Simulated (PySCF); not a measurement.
Isomers of C9H9NS.

All values: PBE0/pcSseg-1 (PySCF) at GFN2-xTB geometries, gas phase, one conformer each.

Problem. Rank by the lowest Hirshfeld charge on any atom, highest value first.
A. `[CH3:1][CH2:2][c:3]1[cH:4][c:5]2[cH:6][cH:7][s:8][c:9]2[cH:10][n:11]1` with C1–C2–C3–C4 -87°
B. 2,5-dimethylbenzothiazole, `Cc1ccc2sc(C)nc2c1`
C. `[CH3:1][S:2][c:3]1[cH:4][c:5]([CH3:6])[cH:7][c:8]([C:9]#[N:10])[cH:11]1` with C1–S2–C3–C4 0°

Solution. A (-0.159 e), B (-0.174 e), C (-0.221 e).

Problem. Rank by dipole moment, lowest first.
A. 2,5-dimethylbenzothiazole, `Cc1ccc2sc(C)nc2c1`
B. `[CH3:1][CH2:2][c:3]1[cH:4][c:5]2[cH:6][cH:7][s:8][c:9]2[cH:10][n:11]1` with C1–C2–C3–C4 -87°
C. `[CH3:1][CH2:2][c:3]1[cH:4][cH:5][c:6]2[s:7][cH:8][n:9][c:10]2[cH:11]1` with C1–C2–C3–C4 88°
D. `[CH3:1][S:2][c:3]1[cH:4][c:5]([CH3:6])[cH:7][c:8]([C:9]#[N:10])[cH:11]1` with C1–S2–C3–C4 0°
E. `[CH3:1][CH2:2][c:3]1[cH:4][s:5][c:6]2[cH:7][n:8][cH:9][cH:10][c:11]12` with C1–C2–C3–C4 -100°

Solution. A (0.73 D), C (1.37 D), B (2.37 D), E (3.17 D), D (6.26 D).

Problem. Rank by the highest Hirshfeld charge on any atom, highest value first.
A. `[CH3:1][CH2:2][c:3]1[cH:4][s:5][c:6]2[cH:7][n:8][cH:9][cH:10][c:11]12` with C1–C2–C3–C4 -100°
B. `Cc1ccc2sc(C)nc2c1` (2,5-dimethylbenzothiazole)
C. `[CH3:1][S:2][c:3]1[cH:4][c:5]([CH3:6])[cH:7][c:8]([C:9]#[N:10])[cH:11]1` with C1–S2–C3–C4 0°

Solution. A (+0.089 e), C (+0.079 e), B (+0.068 e).

All values together:

```csv
SMILES,μ (D),HOMO (eV),LUMO (eV),lowest IAO charge (e),highest IAO charge (e),lowest Hirshfeld charge (e),highest Hirshfeld charge (e)
Cc1ccc2sc(C)nc2c1,0.73,-6.65,-0.92,-0.441 (C),+0.216 (S),-0.174 (N),+0.068 (C)
CCc1csc2cnccc12,3.17,-6.64,-1.24,-0.413 (C),+0.303 (S),-0.167 (N),+0.089 (S)
CSc1cc(C)cc(C#N)c1,6.26,-6.55,-1.48,-0.508 (C),+0.178 (H),-0.221 (N),+0.079 (C)
CCc1cc2ccsc2cn1,2.37,-6.66,-1.25,-0.412 (C),+0.306 (S),-0.159 (N),+0.094 (S)
CCc1ccc2scnc2c1,1.37,-6.82,-1.10,-0.412 (C),+0.255 (S),-0.171 (N),+0.081 (S)
```

Conformers: `[CH3:1][CH2:2][c:3]1[cH:4][s:5][c:6]2[cH:7][n:8][cH:9][cH:10][c:11]12` with C1–C2–C3–C4 -100°; `[CH3:1][S:2][c:3]1[cH:4][c:5]([CH3:6])[cH:7][c:8]([C:9]#[N:10])[cH:11]1` with C1–S2–C3–C4 0°; `[CH3:1][CH2:2][c:3]1[cH:4][c:5]2[cH:6][cH:7][s:8][c:9]2[cH:10][n:11]1` with C1–C2–C3–C4 -87°; `[CH3:1][CH2:2][c:3]1[cH:4][cH:5][c:6]2[s:7][cH:8][n:9][c:10]2[cH:11]1` with C1–C2–C3–C4 88°.

Time and hardware: 5 timed runs behind this (PBE0/pcSseg-1 NMR shielding; inputs of 20 atoms) took 51 to 85 s of wall time each (median 52 s), on one thread (processor not recorded).
